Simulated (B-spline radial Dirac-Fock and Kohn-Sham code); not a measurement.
## Electron momentum distribution of Cf¹²⁺: Compton profiles

System: Cf¹²⁺, configuration [Xe] 4f14 5d10 5f4 6s2 6p2.

Input of the calculation (task.json; shells as n, l, electrons):

```json
{"items": [{
  "Z": 98,
  "q": 12,
  "cfg": [[1, 0, 2], [2, 0, 2], [2, 1, 6], [3, 0, 2], [3, 1, 6], [3, 2, 10], [4, 0, 2], [4, 1, 6], [4, 2, 10], [4, 3, 14], [5, 0, 2], [5, 1, 6], [5, 2, 10], [5, 3, 4], [6, 0, 2], [6, 1, 2]],
  "A": 251,
  "rrms": 5.8435,
  "do": ["scatter"],
  "s": [0.0, 0.06, 0.07, 0.09, 0.11, 0.13, 0.15, 0.18, 0.22, 0.26, 0.31, 0.37, 0.45, 0.54, 0.64, 0.77, 0.92, 1.1, 1.32, 1.57, 1.88, 2.25, 2.7],
  "pz": [0, 0.1, 0.2, 0.3, 0.4, 0.5, 0.6, 0.8, 1.0, 1.2, 1.4, 1.6, 1.8, 2.0, 2.5, 3.0, 4.0, 5.0, 7.0, 10.0, 15.0, 20.0, 30.0, 40.0, 60.0, 100.0],
  "hv_scatter": [1000, 2000, 5000, 8047.8, 20000, 100000, 200000, 500000]
}]}
```

Run with: `python xray_run.py task.json out`

These are calculated numbers from a radial B-spline solver; the model is the impulse approximation on configuration-average Dirac-Fock orbitals. pz is in atomic units of momentum; subshell profiles are per electron, for a selection of subshells; open shells are spread over both j values by their weights.

```csv
pz,J total,J 4d3/2,J 5d3/2,J 5f7/2,J 6p3/2
0,6.751,0.0531,0.120,0.120,0.288
0.2,6.719,0.0531,0.120,0.120,0.288
0.3,6.680,0.0531,0.120,0.120,0.287
0.4,6.626,0.0531,0.120,0.120,0.286
0.5,6.559,0.0531,0.120,0.120,0.282
0.6,6.480,0.0531,0.120,0.120,0.277
0.8,6.292,0.0531,0.120,0.120,0.259
1,6.078,0.0531,0.120,0.120,0.229
1.2,5.855,0.0531,0.119,0.120,0.191
1.4,5.635,0.0531,0.119,0.119,0.150
1.6,5.427,0.0531,0.118,0.119,0.111
1.8,5.233,0.0530,0.116,0.117,0.0783
2,5.049,0.0530,0.113,0.115,0.0547
2.5,4.596,0.0529,0.102,0.105,0.0298
3,4.109,0.0526,0.0857,0.0894,0.0277
4,3.150,0.0512,0.0483,0.0523,0.0191
5,2.490,0.0480,0.0213,0.0247,0.00704
7,1.831,0.0361,0.00616,0.00461,0.00320
10,1.183,0.0158,0.00500,0.00246,0.00131
15,0.5935,0.00291,0.000945,0.00144,0.000346
20,0.3425,0.00220,0.000431,0.000489,0.000214
30,0.1405,0.00124,0.000279,4.75e-05,2.77e-05
40,0.06857,0.000402,9.41e-05,5.54e-06,2.33e-05
60,0.02282,4.03e-05,9.49e-06,< 1e-6,9.06e-06
100,0.005620,1.14e-06,< 1e-6,< 1e-6,< 1e-6
```

J(0) = 6.751. The 6s1/2 subshell gives the largest part, 12 %.

Mean momentum ⟨p⟩ by subshell (a.u.): 1s1/2 127, 2s1/2 44.8, 2p1/2 57.8, 2p3/2 44.5, 3s1/2 21.9, 3p1/2 26.1, 3p3/2 22.1, 3d3/2 26.5, 3d5/2 25.4, 4s1/2 11.8, 4p1/2 13.3, 4p3/2 11.7, 4d3/2 13.2, 4d5/2 12.7, 4f5/2 14.0, 4f7/2 13.8, 5s1/2 6.12, 5p1/2 6.60, 5p3/2 5.87, 5d3/2 6.13, 5d5/2 5.92, 5f5/2 5.55, 5f7/2 5.47, 6s1/2 3.21, 6p1/2 3.37, 6p3/2 3.05.
